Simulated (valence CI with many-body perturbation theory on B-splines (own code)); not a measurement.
Values are calculated unless marked as measured or tabulated.
Level structure of Rg XCIX

Method: valence CI with perturbative core correlation (CI+MBPT): three valence electrons over a frozen Dirac-Fock core [Ne], radial functions for each j: 11 s, 11 p, 10 d, 8 f, 5 g, 2 h, with the one-electron correlation potential Σ1 (screened to all orders), the two-electron term Σ2, the three-electron term Σ3, Breit, model QED; selected single and double excitations, second order for the rest, scaled by the run's own slope (own B-spline code, finite nucleus).

No measured spectrum was set against this ion. As an estimate, large intervals hold to a few tenths of a per cent, small ones and those within an open d or f shell to about a per cent. The start configuration was taken from a lighter ion of the sequence.

Levels 136 to 175 of 175, with energies above the lowest level, (3s^2 3p1/2) J=1/2. "Leading %" is the weight of the configuration and term that name the level; weights of strongly mixed levels are sums over their largest components and can fall short. In the jj column 3d3/2^4 stands for four electrons in 3d with j = 3/2.

| No. | Configuration | Term | J | E (Ry) | Leading % | Leading jj | g | Second component |
| --- | --- | --- | --- | --- | --- | --- | --- | --- |
| 136 | 3p 3d2 | 2P° | 3/2 | 775.87 | 33 | 3p3/2 3d3/2 3d5/2 (100 %) | 1.316 | 30 % 3p 3d2 4S° |
| 137 | 3s2 4f | 2F° | 5/2 | 776.56 | 26 | 3s 3p1/2 4d3/2 (74 %) | 0.946 | 25 % 3s 3p 4d 4F° |
| 138 | 3p 3d2 | 2D° | 3/2 | 777.05 | 54 | 3p3/2 3d3/2 3d5/2 (100 %) | 1.039 | 17 % 3p 3d2 4P° |
| 139 | 3s 3p 4d | 2D° | 3/2 | 777.29 | 29 | 3s 3p1/2 4d3/2 (100 %) | 0.982 | 22 % 3s 3p 4d 4F° |
| 140 | 3s 3p 4d | 4D° | 1/2 | 777.43 | 51 | 3s 3p1/2 4d3/2 (100 %) | 0.440 | 43 % 3s 3p 4d 2P° |
| 141 | 3p 3d2 | 2F° | 5/2 | 777.60 | 72 | 3p3/2 3d3/2 3d5/2 (100 %) | 0.921 | 18 % 3p 3d2 2D° |
| 142 | 3p 3d2 | 2P° | 1/2 | 778.14 | 72 | 3p3/2 3d3/2 3d5/2 (100 %) | 0.654 | 13 % 3p 3d2 4D° |
| 143 | 3s2 4f | 2F° | 5/2 | 778.27 | 73 | 3s^2 4f5/2 (73 %) | 0.879 | 9 % 3s 3p 4d 4F° |
| 144 | 3s2 4f | 2F° | 7/2 | 784.92 | 99 | 3s^2 4f7/2 (99 %) | 1.127 |  |
| 145 | 3p2 4p | 2P° | 3/2 | 791.12 | 24 | 3p1/2^2 4p3/2 (74 %) | 1.265 | 14 % 3p2 4p 4D° |
| 146 | 3s 3p 4d | 4D° | 5/2 | 791.67 | 27 | 3s 3p1/2 4d5/2 (100 %) | 1.208 | 23 % 3s 3p 4d 2F° |
| 147 | 3s 3p 4d | 2F° | 7/2 | 793.73 | 43 | 3s 3p1/2 4d5/2 (99 %) | 1.213 | 34 % 3s 3p 4d 4F° |
| 148 | 3s 3p 4d | 2F° | 5/2 | 793.84 | 32 | 3s 3p1/2 4d5/2 (100 %) | 1.169 | 30 % 3s 3p 4d 2D° |
| 149 | 3s 3p 4d | 2D° | 3/2 | 794.86 | 22 | 3s 3p1/2 4d5/2 (74 %) | 1.187 | 21 % 3s 3p 4d 2P° |
| 150 | 3s 3p 4f | 4G | 5/2 | 797.42 | 60 | 3s 3p1/2 4f5/2 (100 %) | 0.732 | 14 % 3s 3p 4f 4F |
| 151 | 3s 3p 4f | 2G | 7/2 | 799.39 | 38 | 3s 3p1/2 4f5/2 (99 %) | 0.972 | 35 % 3s 3p 4f 4G |
| 152 | 3s 3p 4f | 4F | 3/2 | 799.61 | 39 | 3s 3p1/2 4f5/2 (85 %) | 0.676 | 36 % 3s 3p 4f 2D |
| 153 | 3d3 | 4F | 5/2 | 799.62 | 76 | 3d3/2^2 3d5/2 (100 %) | 1.041 | 21 % 3d3 2D |
| 154 | 3s 3p 4f | 2D | 5/2 | 799.97 | 28 | 3s 3p1/2 4f5/2 (100 %) | 1.004 | 28 % 3s 3p 4f 2F |
| 155 | 3d3 | 2H | 9/2 | 800.40 | 51 | 3d3/2^2 3d5/2 (100 %) | 0.994 | 40 % 3d3 2G |
| 156 | 3d3 | 4P | 3/2 | 800.41 | 38 | 3d3/2^2 3d5/2 (100 %) | 1.120 | 35 % 3d3 4F |
| 157 | 3d3 | 2G | 7/2 | 800.74 | 51 | 3d3/2^2 3d5/2 (100 %) | 1.003 | 27 % 3d3 2F |
| 158 | 3d3 | 4P | 1/2 | 801.12 | 54 | 3d3/2^2 3d5/2 (100 %) | 1.727 | 46 % 3d3 2P |
| 159 | 3p2 4d | 2D | 3/2 | 802.65 | 28 | 3p1/2^2 4d3/2 (84 %) | 0.763 | 26 % 3p2 4d 4F |
| 160 | 3d3 | 2D | 5/2 | 804.48 | 55 | 3d3/2^2 3d5/2 (100 %) | 1.163 | 25 % 3d3 2F |
| 161 | 3s 3p 4f | 4D | 7/2 | 804.89 | 34 | 3s 3p1/2 4f7/2 (100 %) | 1.189 | 27 % 3s 3p 4f 4F |
| 162 | 3s 3p 4f | 2G | 9/2 | 806.84 | 43 | 3s 3p1/2 4f7/2 (100 %) | 1.163 | 31 % 3s 3p 4f 4G |
| 163 | 3s 3p 4f | 2G | 7/2 | 807.23 | 39 | 3s 3p1/2 4f7/2 (100 %) | 1.070 | 29 % 3s 3p 4f 2F |
| 164 | 3s 3p 4f | 2D | 5/2 | 807.25 | 43 | 3s 3p1/2 4f7/2 (99 %) | 1.073 | 28 % 3s 3p 4f 2F |
| 165 | 3p 3d2 | 4G° | 11/2 | 809.19 | 76 | 3p3/2 3d5/2^2 (100 %) | 1.197 | 24 % 3p 3d2 2H° |
| 166 | 3p 3d2 | 2D° | 5/2 | 810.80 | 52 | 3p3/2 3d5/2^2 (100 %) | 1.191 | 20 % 3p 3d2 4P° |
| 167 | 3p 3d2 | 2F° | 7/2 | 811.01 | 51 | 3p3/2 3d5/2^2 (100 %) | 1.209 | 41 % 3p 3d2 4D° |
| 168 | 3p 3d2 | 4F° | 9/2 | 811.37 | 54 | 3p3/2 3d5/2^2 (100 %) | 1.190 | 40 % 3p 3d2 2G° |
| 169 | 3p 3d2 | 2P° | 1/2 | 813.30 | 63 | 3p3/2 3d5/2^2 (100 %) | 0.995 | 23 % 3p 3d2 2S° |
| 170 | 3p 3d2 | 2F° | 7/2 | 814.95 | 50 | 3p3/2 3d5/2^2 (100 %) | 1.167 | 32 % 3p 3d2 4D° |
| 171 | 3p 3d2 | 2D° | 5/2 | 815.44 | 59 | 3p3/2 3d5/2^2 (100 %) | 1.139 | 15 % 3p 3d2 2F° |
| 172 | 3p 3d2 | 2P° | 3/2 | 815.52 | 65 | 3p3/2 3d5/2^2 (100 %) | 1.252 | 11 % 3p 3d2 2D° |
| 173 | 3p 3d2 | 2P° | 3/2 | 817.01 | 49 | 3p3/2 3d5/2^2 (100 %) | 1.242 | 29 % 3p 3d2 2D° |
| 174 | 3p2 4d | 2D | 5/2 | 818.93 | 38 | 3p1/2^2 4d5/2 (99 %) | 1.182 | 17 % 3p2 4d 2F |
| 175 | 3p2 4f | 2F° | 5/2 | 824.55 | 43 | 3p1/2^2 4f5/2 (99 %) | 0.839 | 29 % 3p2 4f 4G° |

Where two levels of one J and parity lie close, their mixing, g and order are uncertain.

Time and hardware: the calculation behind this took 76 s of wall time on one thread of Arm Neoverse V1. The host was shared with other jobs.
